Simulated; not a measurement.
Someone meant to run CAM-B3LYP/3-21G on C₃H₃ (SMILES [C]1=CC1), doublet, geometry from GFN2-xTB.

Input for the program:
Input:
```yaml
crystal:
  periodic: [false, false, false]
  atoms:
    - {symbol: C, position_ang: [0.01666932, -0.11091760, 0.82667082]}
    - {symbol: C, position_ang: [0.00408853, -0.69905031, -0.53382474]}
    - {symbol: C, position_ang: [-0.02162935, 0.58225352, -0.59208061]}
    - {symbol: H, position_ang: [0.93754951, -0.07354811, 1.39599007]}
    - {symbol: H, position_ang: [-0.88439594, -0.10866141, 1.42801722]}
    - {symbol: H, position_ang: [-0.04792456, 1.54849588, -1.02860011]}
basis:
  gaussian:
    orbitals: 3-21G.json
hamiltonian:
  xc: cam_b3lyp
```
The basis file holds 3-21G in the JSON format of the Basis Set Exchange.

It wrote (shortened):

```
Functional definition: CAM-B3LYP
450 factors; integrals over basis functions are off by at most 8.8e-4 eV
156 factors; integrals over basis functions are off by at most 6.1e-6 eV
mean field evaluation 1: about -3133.6939 eV, gradient 2.0e1 eV
mean field evaluation 2: about -3133.7463 eV, gradient 2.0e1 eV
mean field evaluation 4: about -3134.8331 eV, gradient 2.6e0 eV
mean field evaluation 8: about -3134.8619 eV, gradient 2.4e-1 eV
mean field evaluation 16: about -3134.8628 eV, gradient 9.2e-6 eV
mean field -3134.86284104 eV, -115.2040845218 hartree, gradient 9.3e-6 eV, S^2 0.750000; 0 other end points of the search recorded, 0 dependent functions left out
reference -3134.86291596 eV, -115.2040872753 hartree; 11, 10 occupied and 22, 23 virtual orbitals, 450 factors
Total energy: -3134.86291596 eV, -115.2040872753 hartree
```

Question: Diagnose this run.

Answer: The magnetization block was left out for an open shell. The run ends without an error, but with the result of another method (restricted open-shell): -115.20409 Eh against -115.20537 Eh for the correct input (0.81 kcal/mol). Signs: <S^2> 0.75 in place of 0.76. Mend: spin_polarized with the unpaired electrons.
```diff
   xc: cam_b3lyp
+magnetization: {spin_polarized: true, initial_magnetization: 1}
```
